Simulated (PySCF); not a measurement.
Basis-set dependence of population analyses: `C=CC[Si@@H](F)Br`

Compound: C3H6BrFSi.
Structure used (PBE0-D3(BJ)/def2-SVP), in Å, numbered top down from 1:
```xyz
12
C3H6BrFSi angstrom
C      1.9944   -0.1801   -0.5335
C      0.9903    0.5180    0.0020
C     -0.1089   -0.0573    0.8368
Si    -1.6849   -0.2357   -0.1479
F     -2.8509   -0.8335    0.8088
Br    -2.3470    1.7586   -0.8522
H      2.7481    0.3020   -1.1607
H      2.1048   -1.2555   -0.3588
H      0.9215    1.5924   -0.2068
H     -0.3317    0.5746    1.7134
H      0.1537   -1.0626    1.2094
H     -1.5543   -1.1361   -1.3186
```

PBE0 throughout (PySCF), one geometry, spherical d and f functions. One conformer (not necessarily the lowest) at the PBE0-D3(BJ)/def2-SVP geometry, without solvent, vibrations or thermal averaging. The calculation is non-relativistic, for bromine too. The first 7 of 12 kinds of atom are listed.

Mulliken charges (e):

```tsv
basis	functions	C1	C2	C3	Si4	F5	Br6	H7
STO-3G	53	-0.177	-0.087	-0.320	+0.735	-0.228	-0.232	+0.083
pcSseg-0	86	-0.395	-0.246	-1.061	+1.210	-0.475	-0.289	+0.230
6-31G	88	-0.345	-0.088	-0.747	+0.927	-0.439	-0.209	+0.171
6-31G*	118	-0.386	-0.105	-0.631	+0.867	-0.387	-0.277	+0.180
cc-pVDZ	131	-0.027	-0.149	-0.166	+0.635	-0.304	-0.219	+0.051
def2-SVP	136	-0.075	-0.131	-0.265	+0.793	-0.335	-0.272	+0.060
aug-cc-pVDZ	209	+0.330	+1.147	+0.355	+0.708	-0.617	-0.359	-0.379
def2-TZVP	245	-0.287	-0.139	-0.302	+0.595	-0.310	-0.223	+0.134
cc-pVTZ	281	-0.279	-0.126	-0.254	+0.572	-0.280	-0.214	+0.127
```

IAO charges (e):

| basis | functions | C1 | C2 | C3 | Si4 | F5 | Br6 | H7 |
| --- | --- | --- | --- | --- | --- | --- | --- | --- |
| STO-3G | 53 | -0.274 | -0.141 | -0.512 | +0.886 | -0.346 | -0.189 | +0.136 |
| pcSseg-0 | 86 | -0.304 | -0.139 | -0.579 | +1.014 | -0.479 | -0.222 | +0.155 |
| 6-31G | 88 | -0.320 | -0.135 | -0.562 | +1.000 | -0.495 | -0.219 | +0.160 |
| 6-31G* | 118 | -0.313 | -0.129 | -0.572 | +1.153 | -0.517 | -0.267 | +0.153 |
| cc-pVDZ | 131 | -0.319 | -0.128 | -0.568 | +1.140 | -0.515 | -0.258 | +0.154 |
| def2-SVP | 136 | -0.309 | -0.126 | -0.567 | +1.153 | -0.515 | -0.259 | +0.149 |
| aug-cc-pVDZ | 209 | -0.332 | -0.131 | -0.573 | +1.151 | -0.528 | -0.260 | +0.159 |
| def2-TZVP | 245 | -0.332 | -0.130 | -0.588 | +1.192 | -0.535 | -0.266 | +0.158 |
| cc-pVTZ | 281 | -0.332 | -0.130 | -0.585 | +1.179 | -0.531 | -0.264 | +0.158 |

Which scheme is steadiest as the basis changes?

Largest range over the bases for any column: IAO 0.31 e, Mulliken 1.42 e. IAO charges move least and Mulliken charges most, counted in e. Without the minimal STO-3G basis the ranges are IAO 0.19, Mulliken 1.42 e.

How much do the charges still move between the two largest bases, def2-TZVP and cc-pVTZ?

At most, over all atoms: Mulliken 0.049 e, IAO 0.013 e.

What do the same runs give for the total energy, the frontier levels and the dipole moment?

| basis | energy (Eh) | HOMO (eV) | LUMO (eV) | μ (D) |
| --- | --- | --- | --- | --- |
| STO-3G | -3046.5501 | -5.04 | 3.38 | 1.96 |
| pcSseg-0 | -3077.1286 | -7.81 | -0.22 | 2.60 |
| 6-31G | -3080.3511 | -7.59 | -0.06 | 2.96 |
| 6-31G* | -3080.5225 | -7.37 | 0.05 | 2.20 |
| cc-pVDZ | -3080.8288 | -7.46 | -0.11 | 2.00 |
| def2-SVP | -3080.2874 | -7.52 | -0.14 | 1.92 |
| aug-cc-pVDZ | -3080.8516 | -7.58 | -0.46 | 2.00 |
| def2-TZVP | -3080.9592 | -7.56 | -0.36 | 1.90 |
| cc-pVTZ | -3080.9962 | -7.54 | -0.30 | 1.92 |

The dipole is fixed by the density alone, so its range of 1.06 D shows that the density itself changes with the basis, not only its division among atoms.

Time and hardware: 9 timed runs behind this (inputs of 12 atoms) took 4.1 to 40 s of wall time each (median 12 s), on one thread of Arm Neoverse V2. For example: PBE0/STO-3G NMR shielding, 4.1 s; PBE0/6-31G NMR shielding, 7.9 s; PBE0/6-31G* NMR shielding, 11 s; PBE0/cc-pVDZ NMR shielding, 13 s; PBE0/aug-cc-pVDZ NMR shielding, 25 s; PBE0/cc-pVTZ NMR shielding, 40 s. The times give a sense of scale, and aren't a controlled comparison. The hosts were shared with other jobs.
